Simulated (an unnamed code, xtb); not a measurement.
# Ligand exchange: BH3 + CH6GeO2 → BH2(OH) + CH6GeO

Gas-phase species: BH3 (borane) `B`, singlet; CH6GeO2 `C[O][GeH2][OH]`, singlet; BH2(OH), singlet; CH6GeO `C[O][GeH3]`, singlet. The partners trade H for OH: B–H and Ge–OH bonds give way to B–OH and Ge–H.

Shapes, held fixed at every level: PBE0-D4/def2-TZVP. Flexible molecules stand in one conformer, not always the lowest. Programs: unnamed code, xtb 6.7.1. The zero-point and thermal change to 298 K, harmonic and unscaled (PBE0-D4/def2-TZVP), is +4.5 kJ/mol.

Task: Estimate ΔH(298 K) of this reaction.

Result: The highest level, CCSD(T)/def2-TZVPP, gives ΔH(298 K) = -105.5 kJ/mol; the levels span -158.4 to -104.2. The column of differences is taken from that level and isn't an error. No measured value is set beside it here. Relativity is left out for Ge. Outer-core shells of Ge are correlated, in sets that cover them unevenly.

```csv
level,kind,ΔH(298 K) (kJ/mol),less CCSD(T)/def2-TZVPP
GFN1-xTB,semi-empirical,-158.4,-52.9
HF/def2-SVP,Hartree–Fock,-115.4,-9.9
PBE-D4/def2-TZVPP,GGA,-118.7,-13.2
B3LYP-D4/def2-TZVPP,global hybrid,-111.5,-6.0
PBE0-D4/def2-TZVPP,global hybrid,-114.5,-9.0
wB97X-V/def2-TZVPP,range-separated hybrid,-106.1,-0.6
B2PLYP/def2-TZVPP,double hybrid,-108.8,-3.3
CCSD/def2-TZVPP,coupled cluster or CI,-104.2,+1.3
CCSD(T)/def2-TZVPP,coupled cluster or CI,-105.5,0.0
```

The unnamed code was a development build.
